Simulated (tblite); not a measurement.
CNO, charge -1, singlet, at a GFN2-xTB geometry (a state made from the parent by changing its charge); GFN1-xTB (tblite).

Here is a job for tblite.
```
$ tblite run mol.xyz --method gfn1 --charge -1 --spin 0 --efield 0,0,0.1 --json tblite.json --no-restart

# file mol.xyz
3

N     -0.00000000    -0.00000000    -1.24096110
C     -0.00000000    -0.00000000    -0.07274307
O      0.00000000     0.00000000     1.14039827
```

It wrote (shortened):

```
xTB calculator
 | screened Coulomb repulsion
 | Coulomb electrostatics
 |  * isotropic Klopman-Ohno-Mataga-Nishimoto electrostatics
 |  * onsite third-order electrostatics
 | DFT-D3(BJ) dispersion correction
 | Interactions (1)
 | [1] electric field

halogen bonding energy    0.0000000000000E+00 Eh
repulsion energy          1.2197441569094E-01 Eh
dispersion energy        -4.1219321728436E-04 Eh
interaction energy        0.0000000000000E+00 Eh
number of electrons       1.6000000000000E+01 e
integral cutoff           1.7350510997663E+01 bohr

------------------------------------------------------------
  cycle        total energy    energy error   density error
------------------------------------------------------------
      1     -9.893497547512  -1.0015060E+01   6.4743448E-01
      2     -10.22050935464  -3.2701181E-01   2.9357987E-01
      3     -10.22654145959  -6.0321049E-03   1.6237621E-01
      4     -10.22528550513   1.2559545E-03   7.0083132E-02
      5     -10.22905586731  -3.7703622E-03   1.1436890E-02
      6     -10.22921793060  -1.6206329E-04   2.2912727E-04
      7     -10.22921639539   1.5352116E-06   1.1686476E-03
      8     -10.22921799875  -1.6033585E-06   5.9176336E-06
      9     -10.22921799875  -6.2971850E-12   4.5868949E-06
------------------------------------------------------------

electronic energy        -1.0350780221225E+01 Eh
total energy             -1.0229217998752E+01 Eh

Post processing:
 | Mayer-Wiberg bond orders

[Info] JSON dump of results written to 'tblite.json'
```
